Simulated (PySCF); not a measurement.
Isomers C5H12Si3:

A. `[SiH2]1C[Si@@H](C)[C@@H]1C#C[SiH3]`
B. SMILES C(#C)[Si@H](C=C)C([SiH3])[SiH3]
C. `InChI=1S/C5H12Si3/c1-2-5-7-3-6-4-8-5/h1,5H,3-4,6-8H2`
D. `[C@H]1(C)[SiH2][Si@H](C#CC)[SiH2]1`

Spectrum 1. $^{13}$C{$^{1}$H} NMR (computed): δ 146.5 (CH2), 137.0 (CH), 105.9 (CH), 87.8 (C), -14.5 (CH).

Spectrum 2. $^{13}$C{$^{1}$H} NMR (computed): δ 88.6 (C), 72.7 (CH), -1.7 (CH), -11.3 (CH2).

Spectrum 3. $^{13}$C{$^{1}$H} NMR (computed): δ 119.3 (C), 75.4 (C), 11.0 (CH), 0.1 (CH3), -3.7 (CH2).

Spectrum 4. $^{13}$C{$^{1}$H} NMR (computed): δ 120.0 (C), 78.0 (C), 21.8 (CH3), 9.4 (CH), 6.7 (CH3).

All values are calculated (PySCF 2.14.0 with density-fitted response routines): GFN2-xTB structure, shielding tensors at PBE0/pcSseg-1 (GIAO). One conformer, gas phase, rapidly exchanging positions averaged, non-relativistic.

References, each an isolated molecule treated in the same way: $^{13}$C (186.93 ppm) against TMS. Shifts are as computed. Against solution values, carbons near 30 ppm lie about +3 ppm off and those near 130 ppm about +5 ppm. Of 1309 compounds with measured shifts, 239 miss one by over three times the rms of a fit or turn the order of signals round; such compounds aren't used in these exercises.

Problem. Which spectrum belongs to which compound?

Solution. 1–B, 2–C, 3–A, 4–D.

- Spectrum 1 (B): 5 $^{13}$C signals; δC 146.5 is a terminal =CH2 carbon; δC 137.0 is an alkene CH.
- Spectrum 2 (C): 4 $^{13}$C signals; δC 88.6 is an alkyne carbon; δC 72.7 is a terminal alkyne carbon.
- Spectrum 3 (A): 5 $^{13}$C signals; δC 75.4 is an alkyne carbon; δC 11.0 is a propargylic sp3 CH bonded to 2 Si.
- Spectrum 4 (D): 5 $^{13}$C signals; δC 78.0 is an alkyne carbon; δC 21.8 is a methyl carbon.

Time and hardware: 4 timed runs behind this (PBE0/pcSseg-1 NMR shielding; inputs of 20 atoms) took 65 to 84 s of wall time each, on one thread of Arm Neoverse N1 or Arm Neoverse V1. The hosts were shared with other jobs.
